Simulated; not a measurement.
Values are calculated unless marked as measured or tabulated.
Neutral livermorium inside a hard spherical wall (all orbitals vanish at R), configuration held at [Rn] 5f14 6d10 7s2 7p4 and not refilled when levels cross. Level of theory: scalar-relativistic Kohn-Sham, PBE, spin-polarised, spherical densities, finite nucleus; open shells are filled with parallel spins first (spin-orbit coupling, left out, can overturn this in heavy ions); Fermi nuclear charge, rms radius 6.12 fm (estimated from 0.836 A^(1/3) + 0.57 fm) (a radial shooting solver on a logarithmic mesh with Libxc functionals). Eigenvalues in eV for spin up, with the zero of energy where the potential of the charges vanishes at infinity; a dash marks a level that is unbound or too diffuse for the functional's potential to be trusted. A positive occupied level is held by the wall or, in an anion where self-interaction has pushed it up, behind a barrier. The pressure on the wall is -dE/dV.

R (bohr) = free: E (hartree) -51645.1939; kinetic (hartree) 70715.077; e(6p) -94.338; e(6d) -26.434; e(7s) -21.753; e(7p) -5.651; e(7d, empty) -; e(6f, empty) -; pressure (GPa) 0
R (bohr) = 15: E (hartree) -51645.1939; kinetic (hartree) 70715.077; e(6p) -94.338; e(6d) -26.434; e(7s) -21.753; e(7p) -5.651; e(7d, empty) 0.774; e(6f, empty) 2.263; pressure (GPa) < 0.0001
R (bohr) = 12: E (hartree) -51645.1938; kinetic (hartree) 70715.077; e(6p) -94.334; e(6d) -26.429; e(7s) -21.749; e(7p) -5.647; e(7d, empty) 1.073; e(6f, empty) 3.187; pressure (GPa) 0.000800
R (bohr) = 8: E (hartree) -51645.1886; kinetic (hartree) 70715.121; e(6p) -94.076; e(6d) -26.177; e(7s) -21.516; e(7p) -5.441; e(7d, empty) 2.639; e(6f, empty) 6.185; pressure (GPa) 0.232
R (bohr) = 7: E (hartree) -51645.1763; kinetic (hartree) 70715.204; e(6p) -93.689; e(6d) -25.800; e(7s) -21.178; e(7p) -5.117; e(7d, empty) 3.827; e(6f, empty) 7.700; pressure (GPa) 1.01
R (bohr) = 6: E (hartree) -51645.1350; kinetic (hartree) 70715.446; e(6p) -92.803; e(6d) -24.947; e(7s) -20.429; e(7p) -4.316; e(7d, empty) 6.093; e(6f, empty) 9.983; pressure (GPa) 4.65
R (bohr) = 5: E (hartree) -51644.9898; kinetic (hartree) 70716.194; e(6p) -90.844; e(6d) -23.094; e(7s) -18.826; e(7p) -2.268; e(7d, empty) 10.922; e(6f, empty) 13.841; pressure (GPa) 24.3
R (bohr) = 3.5: E (hartree) -51643.5215; kinetic (hartree) 70723.153; e(6p) -81.504; e(6d) -14.583; e(7s) -10.625; e(7p) 10.757; e(7d, empty) 35.781; e(6f, empty) 28.696; pressure (GPa) 507
R (bohr) = 2.5: E (hartree) -51635.0009; kinetic (hartree) 70760.058; e(6p) -56.463; e(6d) 9.928; e(7s) 20.656; e(7p) 60.307; e(7d, empty) 110.81; e(6f, empty) 66.628; pressure (GPa) 7860
R (bohr) = 2: E (hartree) -51614.0972; kinetic (hartree) 70841.339; e(6p) -21.916; e(6d) 50.279; e(7s) 83.852; e(7p) 152.28; e(7d, empty) 229.62; e(6f, empty) 125.45; pressure (GPa) 43900

Timing: 10 timed runs behind this needed 0.4 to 0.52 s of wall time each (median 0.48 s), on one thread (processor not recorded).
